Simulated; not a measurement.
Results of a calculation; reference values are marked as such.
Valence configurations of Rg I (all share [Rn]). Code: a radial shooting solver on a logarithmic mesh with Libxc functionals. Model: Dirac Kohn-Sham, BLYP, spin-unpolarised, spherical densities, finite nucleus; open shells fill j = l - 1/2 first; Fermi nuclear charge, rms radius 6.05 fm (estimated from 0.836 A^(1/3) + 0.57 fm). Energies are relative to 5f14 6d10 7s1; eigenvalues in eV.

| valence | E (eV) | e(5f5/2) | e(5f7/2) | e(6d3/2) | e(6d5/2) | e(7p1/2) |
|---|---|---|---|---|---|---|
| 5f14 6d9 7s2 | -2.819 | -66.737 | -60.910 | -8.961 | -6.139 | - |
| 5f14 6d10 7s1 | 0.000 | -65.320 | -59.494 | -8.050 | -5.329 | - |
| 5f14 6d9 7s1 7p1 | 3.470 | -68.033 | -62.205 | -10.129 | -7.256 | -3.269 |
| 5f14 6d8 7s1 7p2 | 7.983 | -70.787 | -64.957 | -12.161 | -9.137 | -4.095 |
| 5f13.5 6d9.5 7s2 | 25.244 | -69.935 | -64.035 | -9.507 | -6.553 | - |
| 5f13.5 6d10 7s1.5 | 26.453 | -69.176 | -63.277 | -9.012 | -6.111 | - |
| 5f13.5 6d10 7s1 7p0.5 | 29.554 | -69.848 | -63.948 | -9.629 | -6.703 | -2.840 |
| 5f13 6d10 7s2 | 54.665 | -73.143 | -67.170 | -10.052 | -6.969 | - |
| 5f13 6d10 7s1 7p1 | 61.125 | -74.468 | -68.494 | -11.259 | -8.128 | -3.306 |
| 5f13 6d9.5 7s1 7p1.5 | 63.677 | -75.902 | -69.927 | -12.338 | -9.131 | -3.744 |

A standard periodic table (an extrapolation for this element) lists [Rn] 5f14 6d10 7s1 as the ground configuration; this level of theory puts 5f14 6d9 7s2 lower, by 2.819 eV. The energies are those of spherical spin-averaged densities, not of single terms.

Run times: 10 timed runs behind this took 0.16 to 0.19 s of wall time each (median 0.17 s), on one thread (processor not recorded).
